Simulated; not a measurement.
C2H2BF2N, SMILES FB1C=N[C@H]1F.

Coordinates come from a r2SCAN-D4/def2-SVP optimisation. The structure was generated by enumeration; whether it is a known compound was not checked.

Two levels are set side by side: PBE/def2-TZVPD and PBE0/def2-TZVPD. Energy differences of separate SCF runs at the same geometry; the states with an electron removed or added have multiplicity 2 and 2. Differences are taken from unrounded values.

```
quantity                            PBE0
---------------------------------  -----
vertical ionisation energy (eV)    10.37
vertical singlet–triplet gap (eV)   3.17
```

Problem. What does PBE give, and how far is it from PBE0? (The exact figures need the calculation; the answer reports its results.)

Solution. 
```json
[
 {"quantity": "vertical ionisation energy (eV)", "PBE": "10.17", "PBE minus PBE0": "-0.20"},
 {"quantity": "vertical singlet–triplet gap (eV)", "PBE": "3.16", "PBE minus PBE0": "-0.01"}
]
```

On these quantities the two levels nearly agree.
